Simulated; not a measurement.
Rg, 111 electrons, occupied as [Rn] 5f14 6d10 7s1 (a chosen configuration; the ground configuration is not known).

All-electron calculation, Dirac Kohn-Sham, LDA (Slater exchange, Perdew-Wang correlation), spin-unpolarised, spherical densities, finite nucleus; Fermi nuclear charge, rms radius 6.05 fm (estimated from 0.836 A^(1/3) + 0.57 fm). Program: a radial shooting solver on a logarithmic mesh with Libxc functionals.

Energy parts (hartree):
part                        energy
total                  -46175.1864
kinetic                 65191.7904
electron-nucleus      -127246.2806
Hartree                 16547.2722
exchange-correlation     -667.9684

Orbitals (lengths in bohr, moments of r in powers of bohr; r(max) is where P^2 peaks):
[
 {"orbital": "1s1/2", "occ.": "2", "eigenvalue (hartree)": "-6856.686", "<r>": "0.01000", "r(max)": "0.005418"},
 {"orbital": "2s1/2", "occ.": "2", "eigenvalue (hartree)": "-1386.538", "<r>": "0.04102", "r(max)": "0.03528"},
 {"orbital": "2p1/2", "occ.": "2", "eigenvalue (hartree)": "-1351.625", "<r>": "0.03188", "r(max)": "0.02312"},
 {"orbital": "2p3/2", "occ.": "4", "eigenvalue (hartree)": "-973.5650", "<r>": "0.04509", "r(max)": "0.03496"},
 {"orbital": "3s1/2", "occ.": "2", "eigenvalue (hartree)": "-370.1666", "<r>": "0.1086", "r(max)": "0.1015"},
 {"orbital": "3p1/2", "occ.": "2", "eigenvalue (hartree)": "-352.8071", "<r>": "0.1004", "r(max)": "0.09226"},
 {"orbital": "3p3/2", "occ.": "4", "eigenvalue (hartree)": "-261.6402", "<r>": "0.1239", "r(max)": "0.1152"},
 {"orbital": "3d3/2", "occ.": "4", "eigenvalue (hartree)": "-234.0038", "<r>": "0.1056", "r(max)": "0.08711"},
 {"orbital": "3d5/2", "occ.": "6", "eigenvalue (hartree)": "-218.2249", "<r>": "0.1121", "r(max)": "0.09276"},
 {"orbital": "4s1/2", "occ.": "2", "eigenvalue (hartree)": "-104.8365", "<r>": "0.2331", "r(max)": "0.2247"},
 {"orbital": "4p1/2", "occ.": "2", "eigenvalue (hartree)": "-96.31619", "<r>": "0.2285", "r(max)": "0.2188"},
 {"orbital": "4p3/2", "occ.": "4", "eigenvalue (hartree)": "-70.44704", "<r>": "0.2717", "r(max)": "0.2610"},
 {"orbital": "4d3/2", "occ.": "4", "eigenvalue (hartree)": "-57.06298", "<r>": "0.2631", "r(max)": "0.2470"},
 {"orbital": "4d5/2", "occ.": "6", "eigenvalue (hartree)": "-52.84101", "<r>": "0.2747", "r(max)": "0.2579"},
 {"orbital": "4f5/2", "occ.": "6", "eigenvalue (hartree)": "-35.24922", "<r>": "0.2540", "r(max)": "0.2109"},
 {"orbital": "4f7/2", "occ.": "8", "eigenvalue (hartree)": "-34.01198", "<r>": "0.2594", "r(max)": "0.2155"},
 {"orbital": "5s1/2", "occ.": "2", "eigenvalue (hartree)": "-26.72117", "<r>": "0.4619", "r(max)": "0.4481"},
 {"orbital": "5p1/2", "occ.": "2", "eigenvalue (hartree)": "-22.92033", "<r>": "0.4695", "r(max)": "0.4521"},
 {"orbital": "5p3/2", "occ.": "4", "eigenvalue (hartree)": "-15.54370", "<r>": "0.5553", "r(max)": "0.5320"},
 {"orbital": "5d3/2", "occ.": "4", "eigenvalue (hartree)": "-9.98114", "<r>": "0.5888", "r(max)": "0.5507"},
 {"orbital": "5d5/2", "occ.": "6", "eigenvalue (hartree)": "-8.93174", "<r>": "0.6148", "r(max)": "0.5736"},
 {"orbital": "5f5/2", "occ.": "6", "eigenvalue (hartree)": "-2.41390", "<r>": "0.7235", "r(max)": "0.6214"},
 {"orbital": "5f7/2", "occ.": "8", "eigenvalue (hartree)": "-2.19937", "<r>": "0.7414", "r(max)": "0.6343"},
 {"orbital": "6s1/2", "occ.": "2", "eigenvalue (hartree)": "-4.60147", "<r>": "0.9540", "r(max)": "0.8942"},
 {"orbital": "6p1/2", "occ.": "2", "eigenvalue (hartree)": "-3.25668", "<r>": "1.022", "r(max)": "0.9403"},
 {"orbital": "6p3/2", "occ.": "4", "eigenvalue (hartree)": "-1.78010", "<r>": "1.266", "r(max)": "1.139"},
 {"orbital": "6d3/2", "occ.": "4", "eigenvalue (hartree)": "-0.30990", "<r>": "1.760", "r(max)": "1.395"},
 {"orbital": "6d5/2", "occ.": "6", "eigenvalue (hartree)": "-0.20889", "<r>": "1.943", "r(max)": "1.492"},
 {"orbital": "7s1/2", "occ.": "1", "eigenvalue (hartree)": "-0.31854", "<r>": "2.572", "r(max)": "2.161"},
 {"orbital": "7p1/2", "occ.": "0", "eigenvalue (hartree)": "-0.09524", "<r>": "3.470", "r(max)": "2.691"},
 {"orbital": "7p3/2", "occ.": "0", "eigenvalue (hartree)": "-0.02409", "<r>": "5.252", "r(max)": "3.868"}
]

The highest occupied level is 6d5/2 at -5.684 eV. The density falls to 0.001 e/bohr^3 at r = 4.37 bohr. The electron density at the nucleus is 3.183e+07 e/bohr^3. Summed over all electrons, <r^2> = 78.75 bohr^2, which gives a Langevin (diamagnetic) susceptibility term of -62.4 x 10^-6 cm^3/mol.

The run behind this needed 0.23 s (wall time) on one thread (processor not recorded).
